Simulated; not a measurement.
The gradient vanishes at this geometry of ClGaH3 (charge -1), reached from a start meant as [GaH3Cl]−, here in pieces GaH3 + Cl (point group C2v).

```xyz
5

Ga    -0.5668     0.0000     0.0000
Cl     2.7375     0.0000     0.0000
H      0.0179     1.4543     0.0000
H     -2.2066     0.0000     0.0000
H      0.0179    -1.4543     0.0000
```
Charge -1, spin multiplicity 1.

Is this stationary point a minimum or a saddle point for PBE/def2-TZVPD, restricted as run? Give the evidence from the Hessian.

First-order saddle, 424i cm⁻¹. Vibrational wavenumbers (cm⁻¹): 424i, 55, 263, 655, 662, 762, 1668, 1915, 1956. The lowest imaginary mode moves mainly H4, H3, H5. Stepping along it and relaxing lowers the energy by 38.1 kcal/mol: it rearranges (formed Ga1–Cl2), and the centre is tetrahedral, SMILES [Cl][GaH3-], and the point group is then C3v (minimum). At the first point: Which piece holds the charge is not read from the run.
